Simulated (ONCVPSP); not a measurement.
# Cm (Z = 96) ONCV: all-electron and pseudo phase curves

| Property | Result |
| --- | --- |
| Element | Cm |
| Generator | ONCVPSP 4.0.1 |
| Type | optimised norm-conserving Vanderbilt (ONCV) |
| Functional | LDA (Perdew-Zunger) |
| Relativity | scalar-relativistic |
| Frozen core | [Xe] 4f14 5d10 |
| Valence charge | 18 |
| Reference configuration | 5f8 6s2 6p6 7s2 |
| Partial waves | 6s+7s: rc 2.60 bohr, ncon 4, nbas 8, qcut 5.5 1/bohr, 2 projectors; 6p: rc 1.80 bohr, ncon 3, nbas 7, qcut 4.6 1/bohr, 2 projectors, debl 2 Ha; d scattering state at 0.12 Ha: rc 2.85 bohr, ncon 3, nbas 7, qcut 3 1/bohr, 2 projectors, debl 1.9 Ha; 5f: rc 1.65 bohr, ncon 4, nbas 9, qcut 11.1 1/bohr, 2 projectors, debl 1.9 Ha |
| Local potential | polynomial inside 1.55 bohr (lpopt 3, dvloc0 0 Ha) |
| Core correction | Teter function, fcfact 3, rcfact 1.7 |

In the d channel the program set the typed energies aside and used 0.050, 1.950 Ha.

The phase is arctan(r·R′/R) of the radial function R(r), unwrapped; energies in Ha, scanned from -3 to 5 Ha. A pole is an energy at which the radial function vanishes at the test radius. The pseudo phase is shifted by a multiple of π to meet the all-electron one at the reference energy, and phase errors are pseudo minus all-electron; the curves can meet again beyond the range given. Levels narrower than the energy grid can be missing from the lists of poles.

| channel | radius (bohr) | reference energy (Ha) | poles, all-electron | poles, pseudo | unbroken range about the reference energy with phases within 0.05 rad | phase error 1 Ha above the reference energy (rad) |
| --- | --- | --- | --- | --- | --- | --- |
| s | 2.64 | -0.15 | -1.89, 1.95 | -1.89, 1.84, 2.89 | below 2.3 | -0.002 |
| p | 1.82 | -0.86 | 0.93 | 0.93 | below 3.9 | -0.000 |
| d | 2.89 | 0.05 | 0.54, 3.75 | 0.54, 3.93 | below 1.3 | -0.002 |
| f | 1.68 | -0.12 | 0.55 | 0.55 | the whole range | +0.000 |

Note: no bound ghost flagged; GHOST(+) flagged for d at 37.7 eV, p at 171.0 eV.

Phases in the f channel:

```
E (Ha)  all-electron  pseudo
 -2.98         1.249   1.249
 -2.54         1.209   1.209
 -2.10         1.150   1.150
 -1.66         1.052   1.052
 -1.22         0.851   0.851
 -0.78         0.284   0.284
 -0.34        -0.848  -0.848
  0.10        -1.364  -1.364
  0.54        -1.566  -1.566
  0.98        -1.688  -1.688
  1.42        -1.790  -1.790
  1.86        -1.904  -1.904
  2.30        -2.065  -2.065
  2.74        -2.348  -2.347
  3.18        -2.903  -2.899
  3.62        -3.630  -3.624
  4.06        -4.076  -4.070
  4.50        -4.296  -4.292
  4.94        -4.420  -4.415
```

Run time: the ONCVPSP run behind this needed 5.7 s on one thread (processor not recorded).
